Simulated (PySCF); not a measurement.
Identify the compound

Molecular formula: C₄H₁₀N₂OSi₂. Simulated spectra:

¹H NMR (300 MHz, computed): δ 7.28 (m, 1H), 7.02 (m, 1H), 5.50 (s, 2H), 5.25 (s, 3H), 2.25 (s, 3H).

¹³C{¹H} NMR (computed): δ 141.0 (CH), 136.6 (CH), 131.4 (C), 10.8 (CH3).

[PySCF 2.14.0 with density-fitted response routines: geometry from PBE0-D3(BJ)/def2-SVP; NMR shieldings at PBE0/pcSseg-1/GIAO; rapidly exchanging positions averaged; no relativistic terms; no solvent; one conformer]

Shifts are taken against calculated references (same method and geometry level): ¹H (σ = 31.27 ppm) and ¹³C (σ = 184.41 ppm) vs TMS.

**Question.** Choose the structure that fits.
A. Cc1cc(N([SiH3])[SiH3])on1
B. Cc1cncn1[SiH2]O[SiH3]
C. N[Si@H](O[SiH3])n1cccc1

**Answer.** B. 

1. The formula gives 3 degrees of unsaturation (1 ring in the answer).
2. 4 carbon signals for 4 carbons: no two carbons are equivalent.
3. Carbon types of the structure: 1 × C, 2 × CH, 1 × CH3, leaving 5 H on heteroatoms.
4. δC 141.0: aromatic CH between two ring heteroatoms.
5. δC 136.6: aromatic CH next to a ring nitrogen.
6. δC 131.4: substituted aromatic carbon next to a ring nitrogen.
7. δH 7.28: hydrogen on an aromatic CH between two ring heteroatoms; ring-current deshielding.
8. δH 2.25: hydrogen on a methyl carbon on an aromatic ring; benzylic-type position, deshielded by the ring.

The others: N[Si@H](O[SiH3])n1cccc1 would give 2 carbon signals, not 4; Cc1cc(N([SiH3])[SiH3])on1 would give 3 signals for carbon-bound and other non-exchanging H, not 5.

Shifts are as computed. Against solution values, carbons near 30 ppm lie about +2 ppm off and those near 130 ppm about +5 ppm. Of 1309 compounds with measured shifts, 239 miss one by over three times the rms of a fit or turn the order of signals round; such compounds aren't used in these exercises. Multiplicities follow the n + 1 count of equivalent neighbours, as no J values were calculated; m marks all less simple cases, F and P coupling included.

Timing: 3 timed runs behind this (PBE0/pcSseg-1 NMR shielding; inputs of 19 atoms) needed 55 to 99 s of wall time each, on one thread of Arm Neoverse N1 or Arm Neoverse V1. The hosts were shared with other jobs, which can slow a run.
